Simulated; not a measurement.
Ideal-gas functions of CH$_{4}$BFSe, SMILES `C[Se]BF` at 800 K and 1 bar, from a frequency run at PBE0-D4/def2-TZVP.

Molar mass 124.81 g/mol, point group Cs (symmetry number 1), electronic degeneracy 1, moments of inertia 41.332, 185.874, 224.004 u Å². Harmonic wavenumbers (cm⁻¹, unscaled): 75, 179, 186, 336, 615, 694, 802, 928, 933, 1085, 1305, 1314, 1459, 1473, 2617, 3083, 3186, 3188.

Use S(trans) = R[1.5 ln M + 2.5 ln T − 1.1517]; rotational temperatures θ = 24.2544 K / I; S(rot) = R[ln(√π/σ · √(T³/θAθBθC)) + 1.5]; for each mode x = 1.438777 ν̃/T, S = R[x/(eˣ − 1) − ln(1 − e⁻ˣ)] and H = RT x/(eˣ − 1); 1 cm⁻¹ = 0.0119627 kJ/mol; R = 8.31446 J/(mol·K).

Q: By hand: the entropy, in J/(mol·K).

A: Translation 189.6. Rotation: θ = 0.5868, 0.1305, 0.1083 K, giving 120.5. Vibration, mode by mode: 24.98, 17.77, 17.46, 12.63, 7.89, 6.99, 5.95, 4.96, 4.92, 3.96, 2.90, 2.86, 2.33, 2.29, 0.43, 0.21, 0.18, 0.18, in all 118.9. Electronic 0.0. Sum 429.0 J/(mol·K).

Q: By hand: H − E and G − E in kJ/mol, counted from the electronic energy.

A: Zero-point energy ½ × 23458 × 0.0119627 = 140.3; thermal vibration 46.2; translation, rotation and pV give 4 RT = 26.6. H − E = 213.1 kJ/mol, and G − E = 213.1 − 800 × 429.0/1000 = -130.1 kJ/mol.

Vibration gives 28 % of the entropy, 25.0 J/(mol·K) of it from the mode under 150 cm⁻¹: soft modes count most, and the harmonic formula is weakest for them. The sum counts one conformer and one mirror image; others add a mixing term.

Wall times of runs on this molecule (8 atoms): PBE0-D4/def2-TZVP relaxation, 22 s; PBE0-D4/def2-TZVP vibrational analysis, 93 s. They ran on 2 threads (processor not recorded). The program was a development build.
